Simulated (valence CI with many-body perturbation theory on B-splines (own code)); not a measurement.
**From CI to CI+MBPT in Lr96+**

Computed by configuration interaction combined with many-body perturbation theory (CI+MBPT): five valence electrons over a frozen Dirac-Fock core [He], radial functions for each j: 9 s, 9 p, 8 d, 6 f, 3 g, 1 h, with the one-electron correlation potential Σ1 (screened to all orders), the two-electron term Σ2, the three-electron term Σ3, Breit, model QED; selected single and double excitations, second order for the rest (own B-spline code, finite nucleus).

The last digits are not significant, and no measured levels were compared; by estimate large intervals hold to a few tenths of a per cent, small ones and those within an open d or f shell to about a per cent. Among the levels kept, up to 1500 cm⁻¹ of a level comes from second order outside the variational space, and about a tenth of that is noise between levels of different J, which matters for small intervals.

Each rung adds one term. CI alone is the Dirac-Coulomb CI over the frozen core; QED comes last and gives the full result, which names the levels. Energies are above (2s^2 2p1/2^2 2p3/2) J=3/2 on the same rung, in eV.

Levels are named by their leading jj configuration (3d3/2^4 stands for four electrons in 3d with j = 3/2), which in mixed levels can hold well under half, so a name can repeat and another be missing. Letters in brackets count levels of one name in rising energy.

```
                             Level  CI alone   + Σ1   + Σ2   + Σ3  + Breit   Full
        (2s^2 2p1/2 2p3/2^2) J=3/2      7116   7117   7117   7117     7029   7029
        (2s^2 2p1/2 2p3/2^2) J=5/2      7161   7162   7162   7162     7045   7046
        (2s^2 2p1/2 2p3/2^2) J=1/2      7221   7222   7222   7222     7143   7143
        (2s 2p1/2^2 2p3/2^2) J=5/2      7729   7729   7729   7728     7684   7625
        (2s 2p1/2^2 2p3/2^2) J=1/2      7873   7873   7873   7872     7860   7801
        (2s 2p1/2^2 2p3/2^2) J=3/2      7893   7893   7892   7891     7863   7803
              (2s^2 2p3/2^3) J=3/2     14377  14378  14378  14378    14210  14210
      (2s 2p1/2 2p3/2^3) J=3/2 [a]     14886  14886  14886  14886    14775  14715
          (2s 2p1/2 2p3/2^3) J=5/2     14960  14961  14961  14960    14815  14756
      (2s 2p1/2 2p3/2^3) J=3/2 [b]     15069  15070  15069  15068    14943  14884
          (2s 2p1/2 2p3/2^3) J=1/2     15054  15055  15055  15054    14944  14884
           (2p1/2^2 2p3/2^3) J=3/2     15716  15716  15715  15714    15662  15543
           (2s^2 2p1/2^2 3s) J=1/2     16568  16568  16569  16568    16552  16560
        (2s^2 2p1/2^2 3p1/2) J=1/2     16748  16749  16749  16748    16751  16741
        (2s^2 2p1/2^2 3p3/2) J=3/2     18862  18862  18862  18862    18838  18829
        (2s^2 2p1/2^2 3d3/2) J=3/2     18996  18996  18997  18996    18973  18961
        (2s^2 2p1/2^2 3d5/2) J=5/2     19466  19466  19467  19466    19433  19422
                (2s 2p3/2^4) J=1/2     22224  22226  22226  22225    22038  21979
             (2p1/2 2p3/2^4) J=1/2     22897  22898  22898  22897    22757  22638
   (2s^2 2p1/2 2p3/2 3s) J=3/2 [a]     23734  23735  23736  23735    23624  23633
       (2s^2 2p1/2 2p3/2 3s) J=5/2     23774  23775  23775  23775    23638  23647
       (2s^2 2p1/2 2p3/2 3s) J=1/2     23751  23752  23752  23752    23640  23648
   (2s^2 2p1/2 2p3/2 3s) J=3/2 [b]     23783  23783  23784  23783    23652  23660
    (2s^2 2p1/2 2p3/2 3p1/2) J=1/2     23909  23909  23910  23909    23817  23807
(2s^2 2p1/2 2p3/2 3p1/2) J=3/2 [a]     23922  23923  23923  23923    23820  23811
    (2s^2 2p1/2 2p3/2 3p1/2) J=5/2     23950  23951  23951  23951    23828  23819
(2s^2 2p1/2 2p3/2 3p1/2) J=3/2 [b]     24022  24023  24023  24022    23921  23911
       (2s 2p1/2^2 2p3/2 3s) J=5/2     24283  24283  24283  24283    24220  24168
   (2s 2p1/2^2 2p3/2 3s) J=3/2 [a]     24329  24330  24329  24329    24271  24219
       (2s 2p1/2^2 2p3/2 3s) J=1/2     24428  24428  24427  24427    24378  24326
   (2s 2p1/2^2 2p3/2 3s) J=3/2 [b]     24447  24447  24446  24446    24398  24346
```

Question: How does the ionisation energy move along the ladder, and which term matters most?

Answer: CI alone 33947, + Σ1 33948, + Σ2 33948, + Σ3 33948, + Breit 33913, + QED 33901 eV. The largest step is Breit, -35 eV. NIST lists 33900 ± 400 eV (theoretical).

The run behind this took 3.7 min of wall time on one thread of Intel Xeon Platinum 8259CL (Skylake/Cascade Lake). The host was shared with other jobs.
